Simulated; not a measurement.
Consider the formal exchange of groups at a B–O bond: `COB(S)Cl` + `CC#CCC` → `CCB(S)Cl` + `CC#COC`.

Gas-phase electronic energies from the program, PBE0-D4/def2-TZVP geometries. CCSD(T)/CBS is the MP2 limit (def2-TZVPP, def2-QZVPP) plus CCSD(T) − MP2 in def2-TZVPP, frozen cores. This one scheme is used for every species. One conformer a species, not always the lowest.

| species | CCSD(T)/CBS(def2) energy (Eh) |
| --- | --- |
| `COB(S)Cl` | -998.09351 |
| `CC#CCC` | -195.02434 |
| `CCB(S)Cl` | -962.14888 |
| `CC#COC` | -230.89505 |

Q: Work out ΔE.

A: ΔE = (-962.14888) + (-230.89505) − (-998.09351) − (-195.02434) = 0.07392 Eh = +194.1 kJ/mol.

Largest T1 diagnostic among the species: 0.012.

From PBE to PBE0 (25 % exact exchange), in def2-TZVPP and without D4, ΔE moves by +5.1 kJ/mol. In def2-TZVPP, CCSD(T) changes the Hartree–Fock value by −8.1 kJ/mol (the triples alone add −1.8 kJ/mol) and MP2 changes it by −3.9 kJ/mol.

Wall times of runs on species here: PBE0-D4/def2-TZVP vibrational analysis (2 runs), 2.7 to 2.8 min each. They ran on 4 threads of Arm Neoverse V1 or Intel Xeon Platinum 8488C. Shared hosts; development build.
